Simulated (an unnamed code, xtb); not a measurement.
PBE against PBE0 for GeH3(tBu) (SMILES C[C](C)(C)[GeH3]), multiplicity 1. Each level is taken at its own relaxed geometries (xtb for GFN2-xTB; the unnamed code for the rest; where no basis is named, def2-TZVP; DFT functionals carry a dispersion term only where D3 is named).

The structure compared is the lowest at PBE0 among those that both levels reach and that pass the checks made (modes over 15 cm⁻¹, clear bonding, no singlet with degenerate open orbitals and, where defined, T1 under 0.022 for singlets or 0.03 for open shells and <S²> within 0.1 of the pure value). Its geometry at PBE0:

```xyz
17

Ge     0.7474     1.6635     0.2780
C     -0.0555    -0.1236    -0.0207
C     -0.3326    -0.7743     1.3308
C      0.9222    -0.9788    -0.8204
C     -1.3585     0.0419    -0.7964
H      2.0712     1.5323     1.0578
H      1.0372     2.3531    -1.0704
H     -0.2149     2.5544     1.0892
H     -1.0314    -0.1850     1.9311
H     -0.7782    -1.7665     1.1871
H      0.5827    -0.9075     1.9142
H      1.1437    -0.5392    -1.7970
H      0.4953    -1.9739    -0.9969
H      1.8693    -1.1176    -0.2914
H     -1.1953     0.5072    -1.7726
H     -2.0834     0.6519    -0.2500
H     -1.8195    -0.9380    -0.9721
```
Charge 0, spin multiplicity 1.

```json
[
 {"quantity": "mean C–C bond (Å)", "GFN2-xTB": "1.525", "PBE": "1.535", "PBE0": "1.525", "PBE − PBE0": "+0.009"},
 {"quantity": "mean C–Ge bond (Å)", "GFN2-xTB": "2.005", "PBE": "2.001", "PBE0": "1.982", "PBE − PBE0": "+0.020"},
 {"quantity": "mean C–H bond (Å)", "GFN2-xTB": "1.090", "PBE": "1.102", "PBE0": "1.095", "PBE − PBE0": "+0.007"},
 {"quantity": "mean Ge–H bond (Å)", "GFN2-xTB": "1.499", "PBE": "1.552", "PBE0": "1.542", "PBE − PBE0": "+0.010"},
 {"quantity": "highest mode (cm⁻¹)", "GFN2-xTB": "3010", "PBE": "3031", "PBE0": "3113", "PBE − PBE0": "-82"},
 {"quantity": "harmonic zero-point energy (kcal/mol)", "GFN2-xTB": "88.72", "PBE": "87.62", "PBE0": "90.40", "PBE − PBE0": "-2.78"}
]
```

The ab initio and DFT runs are restricted. Only some starts were tried; other isomers or loose complexes may lie lower. Modes are matched by rank, not by symmetry. 

PBE0 is itself an approximate functional, so these are differences between two approximations. Differences are taken before rounding.
The multiplicity was held at 1; other spin states were not compared, and one may lie lower.
Bonds are judged by distance (1.2 times the sum of covalent radii, 1.32 for bridging hydrogen, 1.5 where pieces are held stiffly; atoms across a flat four-ring of two O, N, S or halogen bridges, and doubly bridged s-block atoms, are not joined).
